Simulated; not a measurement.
## Nudged elastic band run: SiH2C18

Input:

```yaml
crystal:
  lattice:
    - [7.398, 0.0, 0.0]
    - [-3.699, 6.406856, 0.0]
    - [0.0, 0.0, 11.0]
  atoms:
    - { symbol: C, position: [0.01754092, 0.00800544, 0.08779562] }
    - { symbol: C, position: [0.23846536, 0.11849687, 0.08598939] }
    - { symbol: C, position: [0.01672685, 0.34058226, 0.08770595] }
    - { symbol: C, position: [0.23927256, 0.45108661, 0.08965406] }
    - { symbol: C, position: [0.01667622, 0.67456606, 0.0876825] }
    - { symbol: C, position: [0.23930031, 0.78662741, 0.08964579] }
    - { symbol: C, position: [0.34954953, 0.00694805, 0.0872237] }
    - { symbol: C, position: [0.57321771, 0.11884451, 0.08825808] }
    - { symbol: C, position: [0.3494951, 0.34105697, 0.08728948] }
    - { symbol: C, position: [0.57322013, 0.45282201, 0.08830829] }
    - { symbol: C, position: [0.35000056, 0.67425711, 0.09661427] }
    - { symbol: C, position: [0.57230777, 0.78542553, 0.1032285] }
    - { symbol: C, position: [0.68409462, 0.01006186, 0.09271292] }
    - { symbol: C, position: [0.90662106, 0.12002361, 0.08866341] }
    - { symbol: C, position: [0.68503419, 0.34177676, 0.08674023] }
    - { symbol: C, position: [0.90547579, 0.45198479, 0.08793898] }
    - { symbol: C, position: [0.68414617, 0.67252012, 0.09281126] }
    - { symbol: C, position: [0.90659863, 0.785004, 0.08857876] }
    - { symbol: Si, position: [0.57254983, 0.78631117, 0.32108434] }
    - { symbol: H, position: [0.41356927, 0.86046838, 0.3282791] }
    - { symbol: H, position: [0.40959624, 0.55436829, 0.32852287] }
basis:
  ecutwfc: 420.0
kpoints:
  mp_grid: { grid: [2, 2, 1] }
hamiltonian:
  xc: pbe
  pseudopotentials: { kind: paw, paw: { folder: soft_1 } }
scf:
  occupations: { method: fermi_dirac, width: 0.05 }
  lower_state_search: "off"
neb:
  images: 5
  f_tol: 0.05
  initial_path: idpp
  max_iterations: 56
  final_atoms:
    - { symbol: C, position: [-0.00046624, 0.00274986, 0.08785779] }
    - { symbol: C, position: [0.22038419, 0.1159824, 0.07880109] }
    - { symbol: C, position: [0.00041529, 0.34515546, 0.08969111] }
    - { symbol: C, position: [0.21876681, 0.45079324, 0.08356173] }
    - { symbol: C, position: [-0.00177676, 0.67303753, 0.08022443] }
    - { symbol: C, position: [0.21987725, 0.78372326, 0.07716054] }
    - { symbol: C, position: [0.33132951, 0.00544899, 0.0769954] }
    - { symbol: C, position: [0.55306444, 0.11682908, 0.08490884] }
    - { symbol: C, position: [0.33138865, 0.33752975, 0.0852932] }
    - { symbol: C, position: [0.55121686, 0.44630709, 0.09407132] }
    - { symbol: C, position: [0.32867322, 0.67131305, 0.08255495] }
    - { symbol: C, position: [0.55113448, 0.785199, 0.0983786] }
    - { symbol: C, position: [0.66021731, 0.00512027, 0.0990554] }
    - { symbol: C, position: [0.89059956, 0.11998529, 0.12526523] }
    - { symbol: C, position: [0.66312945, 0.33863549, 0.08937348] }
    - { symbol: C, position: [0.88891474, 0.4519925, 0.08658477] }
    - { symbol: C, position: [0.66481767, 0.67124538, 0.11483921] }
    - { symbol: C, position: [0.89040428, 0.78688229, 0.08987426] }
    - { symbol: Si, position: [0.61856642, 0.74366435, 0.29131165] }
    - { symbol: H, position: [0.90244878, 1.12424386, 0.22681115] }
    - { symbol: H, position: [0.40928516, 0.54116131, 0.30338582] }
  order_check: true
```

Command:

```bash
$ dft run input.yaml --threads 1 --pin off --max-ram 3072MiB --backend cpu --events-out ev --progress --plain --runs-dir out
```

Output, in part (warnings, iteration lines):

```
NEB end point (image 0): max|allowed force component| = 2.496e-2 eV/Å (the criterion of neb.relax_end_points is 1.000e-2)
NEB end point (image 6): max|allowed force component| = 9.094e-3 eV/Å (the criterion of neb.relax_end_points is 1.000e-2)
NEB iter   1: max|band force component| = 3.604e0 eV/Å  barrier→ = 3.0313 eV  barrier← = 1.7129 eV  Δτ_max = 0.2000 Å  (87 SCF iters)
NEB iter   2: max|band force component| = 1.616e0 eV/Å  barrier→ = 2.1261 eV  barrier← = 0.8077 eV  Δτ_max = 0.2000 Å  (52 SCF iters)
NEB iter   3: max|band force component| = 1.694e0 eV/Å  barrier→ = 1.8717 eV  barrier← = 0.5532 eV  Δτ_max = 0.1015 Å  (49 SCF iters)
NEB iter   4: max|band force component| = 6.695e-1 eV/Å  barrier→ = 1.7712 eV  barrier← = 0.4527 eV  Δτ_max = 0.2000 Å  (46 SCF iters)
NEB iter   5: max|band force component| = 4.427e-1 eV/Å  barrier→ = 1.6886 eV  barrier← = 0.3702 eV  CI = image 5  Δτ_max = 0.2000 Å  (48 SCF iters)
NEB iter   6: max|band force component| = 4.536e-1 eV/Å  barrier→ = 1.7876 eV  barrier← = 0.4691 eV  CI = image 5  Δτ_max = 0.2000 Å  (46 SCF iters)
NEB iter   7: max|band force component| = 6.952e-1 eV/Å  barrier→ = 1.7916 eV  barrier← = 0.4731 eV  CI = image 5  Δτ_max = 0.1002 Å  (42 SCF iters)
NEB iter   8: max|band force component| = 4.594e-1 eV/Å  barrier→ = 1.7394 eV  barrier← = 0.4209 eV  CI = image 5  Δτ_max = 0.1000 Å  (41 SCF iters)
[... lines left out ...]
NEB iter  23: max|band force component| = 1.024e-1 eV/Å  barrier→ = 1.6775 eV  barrier← = 0.3590 eV  CI = image 5  Δτ_max = 0.0999 Å  (31 SCF iters)
NEB iter  24: max|band force component| = 1.112e-1 eV/Å  barrier→ = 1.6775 eV  barrier← = 0.3590 eV  CI = image 5  Δτ_max = 0.0500 Å  (29 SCF iters)
NEB iter  25: max|band force component| = 5.789e-2 eV/Å  barrier→ = 1.6775 eV  barrier← = 0.3590 eV  CI = image 5  Δτ_max = 0.0500 Å  (25 SCF iters)
```

The run converged. The profile has 3 maxima (images 1, 3, 5) with wells between them (images 2, 4): this band takes more than one step, which may be the mechanism or a detour left from its start path. Neighbouring images differ by up to 1.6 eV, so the band resolves the path poorly. By the program's own check the climbing image is of a kind that is not told: the force calls were inconclusive, a negative curvature could not be distinguished from the path's own, the only one lies far off the path, or fixed occupations may fill a level only in part (lowest curvatures found: -2.45 and 0.39 eV/Å²). Limits of this set-up: coarse k mesh, slab without dipole correction, no dispersion correction for a molecule that may bind weakly.

Final band (atoms are numbered from 1 in the order of the input):

```csv
image,path coordinate (Å),energy (eV),Si19–H20 (Å),C14–H20 (Å),C17–Si19 (Å)
0,0.00,0.00,1.53,4.12,2.90
1,1.24,0.07,1.53,3.57,2.63
2,2.48,0.01,1.53,3.10,2.42
3,3.72,0.35,1.48,3.09,1.94
4,4.96,0.05,1.53,2.66,2.85
5,6.20,1.68,1.96,1.32,2.48
6,7.26,1.32,2.63,1.12,2.09
```

Time of the run: 19 min on 1 thread of Arm Neoverse V2, with other jobs on the host, peak memory 0.97 GiB.
